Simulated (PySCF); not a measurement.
How the electrostatic solvation energy scales with the dielectric constant

System: C2H5O (SMILES C1C[OH+]1), charge +1, singlet, at a GFN2-xTB geometry. Level: HF/cc-pVDZ in PySCF. Sums are taken with unrounded values, so a last digit can differ.

IEF-PCM at a fixed geometry gives E(solvent) - E(gas) = -69.33 kcal/mol in water (ε = 78.3553). Other solvents: dimethylsulfoxide (ε = 46.826), dichloromethane (ε = 8.93), chloroform (ε = 4.7113), n-hexane (ε = 1.8819).

### Question
Estimate the other solvents by scaling with f(ε) = 1 - 1/ε (Born, for a charge).

### Answer
f = 0.9872 for water; each estimate is -69.33 × f(ε)/0.9872.
| solvent | f(ε) | estimate (kcal/mol) | IEF-PCM run (kcal/mol) |
|---|---|---|---|
| dimethylsulfoxide | 0.9786 | -68.72 | -68.71 |
| dichloromethane | 0.8880 | -62.36 | -62.18 |
| chloroform | 0.7877 | -55.32 | -55.02 |
| n-hexane | 0.4686 | -32.91 | -32.50 |
A sphere with this energy has the Born radius q²f/(2|ΔE|) = 2.36 Å. Cavity and dispersion terms are in neither column.
